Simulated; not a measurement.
The gradient vanishes at this geometry of CH5Ge, reached from a start meant as CH5Ge.

```xyz
7

C     -0.8619     0.1070    -0.0627
Ge     1.0800    -0.0716    -0.3854
H      1.8767     1.0242     0.3860
H      1.5905    -1.4792     0.0482
H     -1.0641    -0.0152     1.0116
H     -1.2098     1.0975    -0.3797
H     -1.4114    -0.6627    -0.6180
```
Charge 0, spin multiplicity 2.

**Question.** Minimum or saddle, according to PBE-D3(BJ)/def2-TZVP, unrestricted?

**Answer.** Minimum. Harmonic wavenumbers (cm⁻¹): 142, 479, 510, 569, 783, 821, 832, 1201, 1401, 1409, 2002, 2039, 2980, 3065, 3088. The finite-difference Hessian keeps the D3 coordination weights fixed. The intended structure (SMILES [CH2][GeH3]) lies 21.0 kcal/mol higher at this level. At this point <S²> = 0.75.
